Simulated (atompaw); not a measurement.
## Building the PAW (atompaw) potential for lead (Pb) (LDA (PW92), scalar-relativistic).

atompaw 4.2.0.5 was run on this input:

```
Pb 82
LDA-PW scalarrelativistic loggrid 2001 logderivrange -4 5 226
6 6 5 4 0 0
6 1 1.5
0 0 0
c
c
c
c
c
v
c
c
c
c
v
c
c
v
c
2
2.45 1.80 1.80 1.50
y
3.55
n
y
0.6
n
y
-0.85
n
custom polynom vanderbiltortho sinc
3 0.5 ultrasoft
1.65
1.65
2.45
2.45
2.20
2.20
PWSCFOUT
UPFDX 0.0125d0 UPFXMIN -7.d0 UPFZMESH 82.d0
END
```

Command:

```bash
atompaw < Pb.input > Pb.log
```

Resulting log (summary file):

```
Completed calculations for Pb (AE)

 Exchange-correlation type: LDA, Perdew-Wang correlation

 Radial integration grid is logarithmic
 r0 =   8.3947254E-05 h =   6.8836748E-03   n =      2001 rmax =   8.0000000E+01

 Scalar relativistic calculation

 AEatom converged in  38 iterations
   nz     =  82.00
   delta  =       1.899648181615E-15

 All Electron Orbital energies:
  n  l      occupancy      energy
  1  0      2.0000000E+00 -6.4732477E+03
  2  0      2.0000000E+00 -1.1581268E+03
  3  0      2.0000000E+00 -2.7818949E+02
  4  0      2.0000000E+00 -6.3135905E+01
  5  0      2.0000000E+00 -1.0885885E+01
  6  0      2.0000000E+00 -1.1608757E+00
  2  1      6.0000000E+00 -9.9367048E+02
  3  1      6.0000000E+00 -2.3105019E+02
  4  1      6.0000000E+00 -4.7686367E+01
  5  1      6.0000000E+00 -6.5889136E+00
  6  1      1.5000000E+00 -4.9844902E-01
  3  2      1.0000000E+01 -1.8293357E+02
  4  2      1.0000000E+01 -2.9813059E+01
  5  2      1.0000000E+01 -1.8348274E+00
  4  3      1.4000000E+01 -1.0064826E+01

 Total energy
   Total                    :   -41741.19630247642635

 ---
 Completed calculations for Pb (SC)

 Exchange-correlation type: LDA, Perdew-Wang correlation

 Radial integration grid is logarithmic
 r0 =   8.3947254E-05 h =   6.8836748E-03   n =      2001 rmax =   8.0000000E+01

 Scalar relativistic calculation

 SCatom converged in   4 iterations
   nz     =  82.00
   delta  =       8.377495001758E-16

 Valence Electron Orbital energies:
  n  l      occupancy      energy
   6  0      2.0000000E+00 -1.1608757E+00
   6  1      1.5000000E+00 -4.9844902E-01
   5  2      1.0000000E+01 -1.8348274E+00

 Total energy
   Total                    :   -41741.19630246261659
   Valence                  :     -847.73707639713098

 PAW parameters:
       lmax =            2
         rc =    2.4567861989184907
        irc =         1495
   rc_shape =    1.8023228406191976
    rc_vloc =    1.8023228406191976
    rc_core =    1.5069558562023520
   Vloc: Non norm-conserving form with l= 3;e=   5.0000E-01
   Projector type: polynomial pseudization + Vanderbilt ortho.
   Sinc^2 compensation charge shape zeroed at   1.8023E+00

 Number of basis functions     6
 No.   n  nodes  l      Energy         Cp coeff         Occ
  1    6    5    0   -0.1160876E+01  0.1322468E+02  0.2000000E+01
  2  999    6    0    0.3550000E+01  0.3128258E+01  0.0000000E+00
  3    6    4    1   -0.4984490E+00  0.2788927E+03  0.1500000E+01
  4  999    5    1    0.6000000E+00  0.2883887E+02  0.0000000E+00
  5    5    2    2   -0.1834827E+01 -0.1083208E+02  0.1000000E+02
  6  999    3    2   -0.8500000E+00 -0.9570777E+01  0.0000000E+00

 Eigenvalues of overlap operator (in the basis of projectors):
    1        3.41530375E-01
    2        2.10093555E+00
    3        3.18440380E+00
    4        3.69556997E+01
    5        4.97281345E+02
    6        1.39727102E+03

 Orbital leakage outside PAW augmentation regions
   orb  is_core?  %out_of_sphere
   1 0    T           0.00
   2 0    T           0.00
   3 0    T           0.00
   4 0    T           0.00
   5 0    T           0.01
   6 0    F          35.86
   2 1    T           0.00
   3 1    T           0.00
   4 1    T           0.00
   5 1    T           0.09
   6 1    F          69.68
   3 2    T          -0.00
   4 2    T           0.00
   5 2    F           3.19
   4 3    T           0.00

 Summary of PAW energies
   Total valence energy     :   -847.73708589704734
   Smooth energy            :     38.37605187074356
   One center               :   -886.11313776779093
   Smooth kinetic           :     25.75453861515478
   Vloc energy              :     -2.80732851725277
   Smooth exch-corr         :    -14.25750687342032
   One-center xc            :   -735.98741647709937
```

Note: ghost states, extra bound levels that the all-electron valence spectrum of the same l lacks: s at -160.2 eV, p at -80.9 eV. A true bound ghost makes a file unfit for plane-wave use.

The run took about 10 s on one core of a shared server CPU.
